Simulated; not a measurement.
S V, configuration [He] 2s2 2p(1/2: 2, 3/2: 3) 3s2 3p(1/2: 1, 3/2: 0) (not the ground configuration). Calculated with a radial shooting solver on a logarithmic mesh with Libxc functionals: Dirac Kohn-Sham, PBE, spin-unpolarised, spherical densities, finite nucleus; Fermi nuclear charge, rms radius 3.2611 fm.

Normalised radial functions P(r) = r R(r) (large component), r in bohr:

```
   r/bohr * 1s1/2, o 2p1/2, + 2p3/2 (the largest magnitude, 2.86, reaches the edge; | marks zero, & curves that meet)
 0.008923 &                  *
  0.01269 &                        *
  0.01804 |&                               *
  0.02565 |&                                       *
  0.03618 |  &                                             *
  0.05145 |    &                                                 *
  0.07316 |       &                                              *
    0.104 |            &                                  *
   0.1467 |                  &               *
   0.2086 |                  *     &
   0.2967 |      *                    &
   0.4218 | *                        &
    0.595 *                  &
   0.8461 *         &
    1.203 *  &
    1.711 *&
    2.413 &
    3.431 &
    4.879 &
```

1s1/2: eigenvalue -2505.8 eV, 0 radial nodes, <r> = 0.0968 bohr, 90 % of the charge inside 0.173 bohr. 2p1/2: eigenvalue -242.57 eV, 0 radial nodes, <r> = 0.424 bohr, 90 % of the charge inside 0.701 bohr. 2p3/2: eigenvalue -241.21 eV, 0 radial nodes, <r> = 0.426 bohr, 90 % of the charge inside 0.704 bohr.

The calculation behind this took 0.08 s (wall time) on one thread (processor not recorded).
